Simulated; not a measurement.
Reaction (ligand exchange at the Si–C bond): `[SiH3]C=C=C[SiH3]` + `[OH][GeH]` → `[SiH3][O][GeH]` + `C=C=C[SiH3]`

Calculated with an electronic-structure code (gas phase, PBE0-D4/def2-TZVP geometries, no zero-point term in ΔE). CCSD(T)/CBS adds triple-zeta CCSD(T) − MP2 to the extrapolated MP2 energy (def2 sets, frozen cores). Functionals use def2-TZVPP. B3LYP here is the variant with VWN-RPA as its local correlation; programs differ in this. HSE06 is defined as in plane-wave codes. For Ge outer-core shells are correlated without core-valence functions, which leaves a few kJ/mol of doubt a bond. Scalar relativity is left out up to krypton.

| level | ΔE (kJ/mol) | difference from CCSD(T)/CBS |
| --- | --- | --- |
| LDA (SPW92) | -62.2 | 14.6 |
| PBE-D4 | -61.8 | 15.0 |
| revPBE-D4 | -60.0 | 16.8 |
| BLYP-D4 | -73.7 | 3.1 |
| r2SCAN-D4 | -71.5 | 5.3 |
| PBE0-D4 | -67.4 | 9.4 |
| B3LYP-D4 | -78.1 | -1.3 |
| r2SCANh-D4 | -72.8 | 4.0 |
| r2SCAN0-D4 | -74.7 | 2.1 |
| HSE06-D4 | -67.2 | 9.6 |
| BHLYP-D4 | -87.0 | -10.2 |
| CAM-B3LYP-D4 | -81.7 | -4.9 |
| ωB97X-V | -76.4 | 0.4 |
| ωB97M-V | -76.3 | 0.5 |
| B2PLYP | -79.3 | -2.5 |
| PBE-QIDH | -73.4 | 3.4 |
| PBE | -63.1 | 13.7 |
| revPBE | -62.9 | 13.9 |
| BLYP | -76.1 | 0.7 |
| r2SCAN | -72.2 | 4.6 |
| PBE0 | -68.7 | 8.1 |
| B3LYP | -79.9 | -3.1 |
| r2SCANh | -73.6 | 3.2 |
| HSE06 | -68.4 | 8.4 |
| BHLYP | -87.5 | -10.7 |
| HF/def2-SVP | -92.0 | -15.2 |
| MP2/def2-SVP | -71.3 | 5.5 |
| CCSD/def2-SVP | -76.5 | 0.3 |
| CCSD(T)/def2-SVP | -73.0 | 3.8 |
| HF/def2-TZVPP | -98.2 | -21.4 |
| MP2/def2-TZVPP | -74.9 | 1.9 |
| SCS-MP2/def2-TZVPP | -80.5 | -3.7 |
| CCSD/def2-TZVPP | -80.8 | -4.0 |
| CCSD(T)/def2-TZVPP | -76.9 | -0.1 |
| HF/def2-QZVPP | -99.6 | -22.8 |
| MP2/def2-QZVPP | -75.4 | 1.4 |
| SCS-MP2/def2-QZVPP | -80.8 | -4.0 |
| HF/CBS(def2) | -99.8 | -23.0 |
| MP2/CBS(def2) | -74.9 | 1.9 |
| CCSD/CBS(def2) | -80.7 | -3.9 |
| CCSD(T)/CBS | -76.8 | 0 |

Largest T1 diagnostic among the species: 0.016.

Leaving LDA and LC-ωPBE aside and taking each functional with its dispersion term where it has one, the values spread over 27.0 kJ/mol, from BHLYP-D4 to revPBE-D4. In def2-TZVPP, CCSD(T) changes the Hartree–Fock value by +21.3 kJ/mol (the triples alone add +3.8 kJ/mol) and MP2 changes it by +23.2 kJ/mol. From r2SCAN to r2SCAN0 (25 % exact exchange), in def2-TZVPP and without D4, ΔE moves by −3.3 kJ/mol.

CCSD(T)/CBS has its own doubt, a few kJ/mol and more with outer-core shells, so smaller differences from it don't rank the levels.

Wall times of runs on species here (4 to 13 atoms): CCSD(T)/def2-QZVPP single point, 2 s on one NVIDIA H100 GPU, with 2 threads; PBE-D4/def2-TZVPP single point (4 runs), 0.88 to 3.3 s each on 2 to 4 threads; LC-wPBE/def2-TZVPP single point (3 runs), 0.96 to 3.7 s each on 2 to 4 threads; r2SCAN0-D4/def2-TZVPP single point (4 runs), 1.6 to 6.5 s each on 2 to 4 threads; wB97M-V/def2-TZVPP single point (4 runs), 3.1 to 15 s each on 2 to 4 threads; PBE0-D4/def2-TZVP vibrational analysis (4 runs), 14 s to 3.8 min each on 2 to 4 threads. They ran on AMD EPYC 7R13 or Arm Neoverse V1 (where recorded). Some hosts and some GPUs were shared with other jobs. The program was a development build.
